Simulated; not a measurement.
PBE-D3(BJ) against B3LYP (VWN5)-D3(BJ) for Al(CH3)(OH)2, multiplicity 1. Each level is taken at its own relaxed geometries (where no basis is named, def2-TZVP; correlated levels with the program's default frozen cores; DFT functionals carry a dispersion term only where D3 is named).

The structure compared is the lowest at B3LYP (VWN5)-D3(BJ) among those that both levels reach and that pass the checks made (modes over 15 cm⁻¹, clear bonding, no singlet with degenerate open orbitals and, where defined, T1 under 0.022 for singlets or 0.03 for open shells and <S²> within 0.1 of the pure value). Its geometry at B3LYP (VWN5)-D3(BJ):

```xyz
9

Al    -0.5316     0.0000     0.0782
O     -1.3597     0.0000     1.5614
H     -2.3166     0.0000     1.6200
O     -1.4894     0.0000    -1.3309
H     -1.1426     0.0000    -2.2235
C      1.4119     0.0000     0.0772
H      1.8075     0.0000     1.0946
H      1.8103    -0.8782    -0.4385
H      1.8103     0.8782    -0.4385
```
Charge 0, spin multiplicity 1.

```
quantity                               PBE-D3(BJ)  B3LYP (VWN5)-D3(BJ)    MP2  PBE-D3(BJ) − B3LYP (VWN5)-D3(BJ)
-------------------------------------  ----------  -------------------  -----  --------------------------------
mean C–Al bond (Å)                          1.950                1.943  1.946                            +0.007
mean C–H bond (Å)                           1.100                1.093  1.092                            +0.007
mean O–Al bond (Å)                          1.716                1.701  1.706                            +0.015
mean O–H bond (Å)                           0.967                0.958  0.960                            +0.009
highest mode (cm⁻¹)                          3804                 3909   3922                              -104
harmonic zero-point energy (kcal/mol)       38.42                39.34  39.68                             -0.92
```

The ab initio and DFT runs are restricted. MP2 started from a stationary point reached with B3LYP (VWN5)-D3(BJ)/def2-TZVP. Only some starts were tried; other isomers or loose complexes may lie lower. Modes are matched by rank, not by symmetry. 

B3LYP (VWN5)-D3(BJ) is itself an approximate functional, so these are differences between two approximations. Differences are taken before rounding.
Bonds are judged by distance (1.2 times the sum of covalent radii, 1.32 for bridging hydrogen, 1.5 where pieces are held stiffly; atoms across a flat four-ring of two O, N, S or halogen bridges, and doubly bridged s-block atoms, are not joined).
